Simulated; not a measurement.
The numbers below are computed, except where a source is named.
Excited configurations of Rf III: one electron is placed in a higher orbital outside [Rn] 5f14 7s1. The ground configuration is [Rn] 5f14 7s2. Code: a radial shooting solver on a logarithmic mesh with Libxc functionals. Model: scalar-relativistic Kohn-Sham, PBE, spin-polarised, spherical densities, finite nucleus; open shells are filled with parallel spins first (spin-orbit coupling, left out, can overturn this in heavy ions); Fermi nuclear charge, rms radius 5.95 fm (estimated from 0.836 A^(1/3) + 0.57 fm). Excitation = E - E(ground); binding = E(ion) - E, where the ion is the core of charge +3; n* = 3/sqrt(2 binding) in atomic units, and the quantum defect is n - n*.

| outer orbital | excitation (eV) | binding (eV) | n* | quantum defect | eigenvalue (eV) |
|---|---|---|---|---|---|
| 6d | 1.524 | 22.345 | 2.341 | 3.659 | -17.687 |
| 6f | 15.358 | 8.510 | 3.793 | 2.207 | -6.622 |
| 7p | 6.972 | 16.897 | 2.692 | 4.308 | -14.184 |
| 7d | 13.793 | 10.076 | 3.486 | 3.514 | -8.401 |
| 7f | 18.221 | 5.648 | 4.656 | 2.344 | -4.704 |

The Delta-SCF ionisation energy is 23.869 eV (NIST Atomic Spectra Database: 23.84 eV, theoretical). Self-interaction in the functional shifts the binding energies and quantum defects, so they are the method's values and not measured ones.

Timing: 7 timed runs behind this needed 0.5 to 0.61 s of wall time each (median 0.53 s), on one thread (processor not recorded).
